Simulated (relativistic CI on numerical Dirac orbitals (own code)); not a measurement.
# Level scheme of Cf LVIII

Computed by Dirac-Coulomb-Breit CI, KLI orbitals optimised for each configuration, model QED, unscaled Slater integrals (own radial code, finite nucleus).

Configuration list (outside the closed core [Ar] 3d10): 4s²4p⁶4d⁵, 4s²4p⁶4d⁴4f, 4s²4p⁵4d⁶, 4s4p⁶4d⁵4f, 4p⁶4d⁷, 4p⁵4d⁸, 4s²4p⁶4d³5s², 4s²4p⁶4d²4f5s², 4s4p⁶4d³4f5s². Double excitations out of closed p, d and f shells are left out; levels of such configurations are missing from the list, as are those of other unlisted configurations, and high levels can miss mixing partners.

The lowest level is 4s²4p⁶4d⁵ ²D5/2, with 28 % of that term; Hund's rules for 4s²4p⁶4d⁵ give ⁶S with J = 5/2, of which the calculation keeps J, while another term leads.

```csv
No.,Configuration,Term,J,E (Ry),%,Next component (%),Lifetime (s)
1,4s²4p⁶4d⁵,²D,5/2,0.0000,28,22 ⁴P,
2,4s²4p⁶4d⁵,⁶S,5/2,5.2130,30,23 ⁴P,1.81e-07
3,4s²4p⁶4d⁵,⁴G,7/2,5.7339,29,26 ²F,4.07e-07
4,4s²4p⁶4d⁵,⁴D,3/2,5.8173,37,26 ⁴P,1.96e-07
5,4s²4p⁶4d⁵,²H,11/2,5.8249,47,28 ⁴G,
6,4s²4p⁶4d⁵,²G,9/2,6.0691,37,23 ⁴F,2.56e-04
7,4s²4p⁶4d⁵,²D,5/2,6.2537,40,22 ²F,1.39e-05
8,4s²4p⁶4d⁵,²F,7/2,6.4324,40,37 ²G,9.44e-06
9,4s²4p⁶4d⁵,²S,1/2,6.4666,36,33 ⁴P,5.85e-05
10,4s²4p⁶4d⁵,²D,3/2,7.2759,67,16 ⁴F,3.26e-06
11,4s²4p⁶4d⁵,⁶S,5/2,10.8816,39,26 ⁴G,9.67e-08
12,4s²4p⁶4d⁵,⁴D,7/2,11.3123,52,43 ⁴G,1.65e-07
13,4s²4p⁶4d⁵,⁴G,11/2,11.3549,51,48 ²I,2.48e-07
14,4s²4p⁶4d⁵,⁴G,9/2,11.4358,65,34 ²G,2.47e-07
15,4s²4p⁶4d⁵,²I,13/2,11.6174,100,,1.27e-06
16,4s²4p⁶4d⁵,⁴D,1/2,11.6376,79,19 ²S,1.32e-07
17,4s²4p⁶4d⁵,⁴P,3/2,11.7112,54,36 ⁴F,1.04e-07
18,4s²4p⁶4d⁵,²F,5/2,11.7582,42,34 ⁴D,1.81e-07
19,4s²4p⁶4d⁵,²H,9/2,12.0132,53,47 ⁴F,1.67e-07
20,4s²4p⁶4d⁵,²G,7/2,12.1314,61,36 ²F,5.15e-07
21,4s²4p⁶4d⁵,⁴F,5/2,12.1886,66,26 ²D,1.50e-07
22,4s²4p⁶4d⁵,²D,3/2,12.2134,82,18 ⁴D,3.91e-07
23,4s²4p⁶4d⁵,⁴P,1/2,12.4953,50,44 ²P,2.18e-07
24,4s²4p⁶4d⁵,²G,7/2,12.5198,49,31 ²F,3.15e-07
25,4s²4p⁶4d⁵,²G,9/2,12.9096,81,9 ²H,5.80e-07
26,4s²4p⁶4d⁵,²P,3/2,13.5570,74,23 ²D,5.58e-07
27,4s²4p⁶4d⁵,²D,5/2,13.7723,83,9 ²F,3.69e-07
28,4s²4p⁶4d⁵,⁴P,5/2,17.0735,33,25 ²F,6.82e-08
29,4s²4p⁶4d⁵,²F,7/2,17.5205,28,26 ⁴F,9.80e-08
30,4s²4p⁶4d⁵,²H,11/2,17.6142,53,27 ²I,1.29e-07
31,4s²4p⁶4d⁵,⁴D,3/2,17.6305,33,27 ²D,7.92e-08
32,4s²4p⁶4d⁵,²G,9/2,17.9018,48,20 ⁴F,1.37e-07
33,4s²4p⁶4d⁵,²D,5/2,18.1166,55,23 ²F,1.28e-07
34,4s²4p⁶4d⁵,²G,7/2,18.2566,47,37 ²F,1.36e-07
35,4s²4p⁶4d⁵,²S,1/2,18.5134,40,39 ²P,1.35e-07
36,4s²4p⁶4d⁵,²D,3/2,19.2705,73,15 ²P,1.14e-07
37,4d⁴(3P)4f,⁴G°,5/2,21.8961,29,23 ²F°,2.38e-10
38,4s²4p⁶4d⁵,²D,5/2,23.6402,34,24 ²F,6.14e-08
39,4d⁴(1S)4f,²F°,7/2,23.8776,12,12 ⁴F°,3.15e-11
40,4p⁵4d⁶(3F),⁴G°,11/2,24.2393,43,28 ⁶F°,4.44e-11
41,4p⁵4d⁶(1D),²D°,5/2,24.5840,31,23 ⁴P°,4.03e-11
42,4p⁵4d⁶(3F),⁴F°,9/2,24.7753,39,24 ²G°,4.03e-11
43,4p⁵4d⁶(3P),⁴D°,7/2,25.1043,27,16 ²F°,4.07e-12
44,4p⁵4d⁶(1D),²P°,1/2,25.2172,41,21 ⁴D°,4.11e-11
45,4p⁵4d⁶(3F),⁴D°,7/2,25.7647,26,23 ²F°,3.41e-12
46,4p⁵4d⁶(3F),²D°,5/2,25.7884,17,13 ²F°,1.96e-12
47,4p⁵4d⁶(1S),²P°,3/2,25.9404,18,15 ²D°,2.04e-12
48,4p⁵4d⁶(1S),²P°,3/2,26.1888,36,18 ⁴P°,3.18e-11
49,4d⁴(5D)4f,⁶H°,5/2,27.1905,24,19 ⁴G°,3.00e-11
50,4d⁴(5D)4f,⁶H°,7/2,27.3157,26,24 ⁴G°,1.35e-10
51,4d⁴(3P)4f,⁴F°,3/2,27.3554,38,23 ⁶G°,2.26e-10
52,4d⁴(1G)4f,²I°,11/2,27.4244,28,25 ⁴K°,1.95e-10
53,4d⁴(3F)4f,⁴I°,9/2,27.5825,25,23 ²H°,1.58e-10
54,4d⁴(1D)4f,²G°,7/2,27.8037,22,16 ⁴H°,9.09e-11
55,4d⁴(1D)4f,²F°,5/2,27.8362,28,18 ⁴F°,3.45e-10
56,4d⁴(1G)4f,²K°,13/2,27.8672,27,19 ⁴L°,1.18e-08
57,4d⁴(1G)4f,²H°,9/2,27.8717,27,24 ²G°,2.77e-10
58,4d⁴(1D)4f,²D°,3/2,28.0351,23,17 ⁴D°,6.35e-11
59,4d⁴(3D)4f,⁴P°,1/2,28.1478,28,27 ²P°,6.85e-10
60,4d⁴(3G)4f,⁴H°,7/2,28.3072,25,24 ²G°,7.13e-11
61,4d⁴(1D)4f,²H°,9/2,28.5024,21,16 ⁴G°,2.21e-10
62,4d⁴(3F)4f,⁴G°,5/2,28.6445,26,21 ²F°,1.69e-10
63,4s²4p⁶4d⁴4f,²I°,11/2,28.7298,22,19 ²H°,5.54e-10
64,4d⁴(3F)4f,⁴F°,3/2,28.7866,32,24 ²D°,6.47e-10
65,4d⁴(3F)4f,⁴D°,1/2,28.8102,44,25 ²P°,2.38e-10
66,4d⁴(3P)4f,⁴G°,9/2,29.0504,22,20 ⁴F°,1.67e-10
67,4d⁴(3P)4f,²D°,5/2,29.2001,14,11 ²F°,5.88e-11
68,4d⁴(3P)4f,²G°,7/2,29.3307,15,15 ⁴H°,2.60e-11
69,4d⁴(3F)4f,⁴D°,7/2,29.5739,19,12 ²F°,1.10e-11
70,4s²4p⁶4d⁴4f,⁴D°,3/2,29.6010,14,13 ²D°,4.05e-11
```

Energies count from the lowest computed level; ° marks odd parity; lifetimes are radiative, by E1, M1, E2, M2, E3 decay to levels of this space only; some are left blank where a channel outside the calculation adds to the decay or the decay crosses a small, uncertain gap. Percentages are summed over parent terms; the parents shown are those of the largest component, closed shells are left out there.

The mean weight of the leading LS term, summed over parents, in these 70 levels is 40 %, and that of the leading jj configuration (from the same eigenvectors) 94 %, so jj coupling describes them better and the LS labels are nominal.

At this charge energies of transitions that change n are usually good to better than 1 %, and those within a shell (Δn = 0) to a few per cent.

LS names give the leading component of a level, which can be under half, so a name can repeat, a term be missing and a line seem to break the LS rules.

Run time: the calculation behind this took 1.2 s of wall time on one thread of Intel Xeon Platinum 8488C (Sapphire Rapids). The host was shared with other jobs, which can slow a run.
